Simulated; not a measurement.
Input (CCSD(T)/def2-SVPD):

Input:
```yaml
crystal:
  periodic: [false, false, false]
  atoms:
    - {symbol: W, position_ang: [-0.00017704, 0.00002192, -0.02491765]}
    - {symbol: H, position_ang: [1.44210201, 0.00689977, 0.91176014]}
    - {symbol: H, position_ang: [-1.42900082, -0.00852219, 0.93214613]}
basis:
  gaussian:
    orbitals: def2-SVPD
magnetization: {spin_polarized: true, initial_magnetization: 4}
correlation: {method: ccsd_t, electrons: outside_noble_gas}
```

Output:

```
Functional definition: HF
integrals: 0.03 GiB planned
484 factors; integrals over basis functions are off by at most 7.6e-4 eV
mean field: 0.09 GiB planned
mean field evaluation 1: about -1834.9159 eV, gradient 1.0e1 eV
mean field evaluation 2: about -1834.9172 eV, gradient 1.0e1 eV
mean field evaluation 4: about -1836.0020 eV, gradient 2.0e0 eV
mean field evaluation 8: about -1836.1374 eV, gradient 1.9e-1 eV
mean field evaluation 16: about -1836.0936 eV, gradient 9.8e-1 eV
mean field evaluation 32: about -1834.5121 eV, gradient 5.2e-2 eV
mean field evaluation 64: about -1831.8275 eV, gradient 4.9e-2 eV
mean field -1836.13905671 eV, -67.4768657542 hartree, gradient 6.2e-6 eV, S^2 6.062494; 2 other end points of the search recorded, 0 dependent functions left out
determinant -1836.13905671 eV, -67.4768657542 hartree, with singles and doubles -1839.71492091 eV, -67.6082763397 hartree
determinant -1834.51212124 eV, -67.4170769786 hartree, with singles and doubles -1837.91377307 eV, -67.5420853777 hartree
determinant -1834.42763312 eV, -67.4139720975 hartree, with singles and doubles -1837.84368105 eV, -67.5395095433 hartree
4 core orbitals not correlated
reference -1836.13905671 eV, -67.4768657542 hartree; 6, 2 occupied and 41, 45 virtual orbitals, 484 factors
second order -2.94570375 eV of doubles, -0.00000000 eV of singles
coupled cluster: 0.11 GiB planned
cycle   1  -3.55499387 eV  change   -1.2e-1 eV  update   2.2e-2
cycle   2  -3.56625098 eV  change   -1.1e-2 eV  update   8.4e-3
cycle   3  -3.57163441 eV  change   -5.4e-3 eV  update   4.1e-3
cycle   4  -3.57636615 eV  change   -4.7e-3 eV  update   1.9e-3
cycle   5  -3.57758941 eV  change   -1.2e-3 eV  update   8.5e-4
cycle   6  -3.57787344 eV  change   -2.8e-4 eV  update   3.3e-4
cycle   7  -3.57787152 eV  change    1.9e-6 eV  update   1.5e-4
cycle   8  -3.57785054 eV  change    2.1e-5 eV  update   6.8e-5
cycle   9  -3.57785099 eV  change   -4.5e-7 eV  update   2.7e-5
cycle  10  -3.57785767 eV  change   -6.7e-6 eV  update   1.2e-5
cycle  11  -3.57786360 eV  change   -5.9e-6 eV  update   4.9e-6
perturbative correction -0.09905922 eV, -0.0036403593 hartree
Total energy: -1839.81597953 eV, -67.6119901755 hartree
```

The spin state was set by rule; other spins were not relaxed.
